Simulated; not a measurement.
Ba, configuration [Xe] 6s2.

Calculated with a radial shooting solver on a logarithmic mesh with Libxc functionals: Dirac Kohn-Sham, BP86, spin-unpolarised, spherical densities, finite nucleus; Fermi nuclear charge, rms radius 4.8378 fm.

Energy parts (hartree):
total: -8140.3166
kinetic: 8689.1601
electron-nucleus: -19795.0059
Hartree: 3165.0648
exchange-correlation: -199.5357

Orbitals (lengths in bohr, moments of r in powers of bohr; <r^-3> diverges for s and p1/2; r(max) is where P^2 peaks):
| orbital | occ. | eigenvalue (hartree) | <r^-3> | <r^4> | <r> | r(max) |
|---|---|---|---|---|---|---|
| 1s1/2 | 2 | -1368.263 | - | 2.074e-06 | 0.02558 | 0.01642 |
| 2s1/2 | 2 | -216.1854 | - | 0.0003457 | 0.1093 | 0.09302 |
| 2p1/2 | 2 | -203.6553 | - | 0.0002188 | 0.09192 | 0.07106 |
| 2p3/2 | 4 | -189.6209 | 6297 | 0.0002685 | 0.09792 | 0.07613 |
| 3s1/2 | 2 | -45.63796 | - | 0.01438 | 0.2916 | 0.2665 |
| 3p1/2 | 2 | -40.37590 | - | 0.01351 | 0.2815 | 0.2531 |
| 3p3/2 | 4 | -37.66357 | 1247 | 0.01579 | 0.2934 | 0.2642 |
| 3d3/2 | 4 | -28.42601 | 202.6 | 0.01238 | 0.2644 | 0.2133 |
| 3d5/2 | 6 | -27.84791 | 185.5 | 0.01300 | 0.2681 | 0.2164 |
| 4s1/2 | 2 | -8.95438 | - | 0.3835 | 0.6739 | 0.6252 |
| 4p1/2 | 2 | -7.04150 | - | 0.4590 | 0.6969 | 0.6373 |
| 4p3/2 | 4 | -6.47582 | 260.9 | 0.5349 | 0.7242 | 0.6614 |
| 4d3/2 | 4 | -3.35143 | 34.36 | 0.8883 | 0.7948 | 0.6909 |
| 4d5/2 | 6 | -3.25533 | 31.18 | 0.9340 | 0.8048 | 0.6989 |
| 5s1/2 | 2 | -1.23919 | - | 13.54 | 1.639 | 1.471 |
| 5p1/2 | 2 | -0.74387 | - | 24.25 | 1.864 | 1.624 |
| 5p3/2 | 4 | -0.66752 | 34.87 | 29.27 | 1.950 | 1.693 |
| 6s1/2 | 2 | -0.12319 | - | 998.2 | 4.751 | 4.104 |
| 5d3/2 | 0 | -0.08107 | 1.658 | 459.7 | 3.496 | 2.471 |
| 5d5/2 | 0 | -0.07658 | 1.461 | 506.5 | 3.581 | 2.520 |
| 6p1/2 | 0 | -0.05196 | - | 2973 | 6.147 | 5.241 |
| 6p3/2 | 0 | -0.04670 | 2.430 | 3517 | 6.403 | 5.462 |

The highest occupied level is 6s1/2 at -3.352 eV. Summed over all electrons, <r^2> = 95.90 bohr^2, which gives a Langevin (diamagnetic) susceptibility term of -76 x 10^-6 cm^3/mol.

Timing: the calculation behind this took 0.22 s of wall time on one thread (processor not recorded).
